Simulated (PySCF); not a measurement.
**Finite-field polarisability of Au⁺ (gold, charge +1)**

[Xe] 4f14 5d10, closed-shell 1S. Computed with PySCF 2.14 in aug-cc-pVDZ-PP with ECP60MDF (5s5p4d2f, 54 functions), with scalar relativity through the core potential. Frozen: 5s2 5p6. Energy changes in a uniform field (μhartree):

| axis | F (au) | HF | MP2 | CCSD | CCSD(T) |
| --- | --- | --- | --- | --- | --- |
| x | 0.0043 | -101.571 | -107.626 | -106.328 | -107.807 |
| x | 0.0086 | -406.429 | -430.698 | -425.503 | -431.435 |

(1) Derive α along x at CCSD(T) from the two fields.

(2) And the mean polarisability at each level?

A double-zeta set is small for polarisabilities.

Results:

(1) With ΔE = −αF²/2 − γF⁴/24, α = −(16 ΔE(F) − ΔE(2F))/(6F²) = 11.66 bohr³.

(2) HF 10.99, MP2 11.64, CCSD 11.50, CCSD(T) 11.66 bohr³.
